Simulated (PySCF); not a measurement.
## Excitation energy of Po by level of theory

Po [Xe] 4f14 5d10 6s2 6p4 (3P) → Po [Xe] 4f14 5d10 6s2 6p3 7s1 (5S), as a difference of total energies. Calculation: PySCF 2.14, in aug-cc-pVTZ-PP with ECP60MDF (6s5p4d2f, 55 functions); a scalar-relativistic core potential. Correlated levels: valence: 5s2 5p6 5d10 frozen. The calculations carry no spin-orbit coupling.

```json
{"method": "UHF", "excitation energy (cm⁻¹)": "32968"}
{"method": "LDA", "excitation energy (cm⁻¹)": "38600"}
{"method": "PBE", "excitation energy (cm⁻¹)": "37323"}
{"method": "PBE0", "excitation energy (cm⁻¹)": "37834"}
{"method": "r2SCAN", "excitation energy (cm⁻¹)": "38733"}
{"method": "PW91", "excitation energy (cm⁻¹)": "37628"}
{"method": "BP86", "excitation energy (cm⁻¹)": "38137"}
{"method": "PBEsol", "excitation energy (cm⁻¹)": "37560"}
{"method": "BHandHLYP", "excitation energy (cm⁻¹)": "39848"}
{"method": "MP2 (valence)", "excitation energy (cm⁻¹)": "35566"}
{"method": "SCS-MP2 (valence)", "excitation energy (cm⁻¹)": "37087"}
```

Spin-orbit coupling is strong in these open shells (close to jj coupling). The scalar numbers leave it out and a first-order estimate fails, so it can dominate the gap to the real levels.

The promoted electron is Rydberg-like, and one or two diffuse shells describe it only roughly, which tends to raise the upper state.
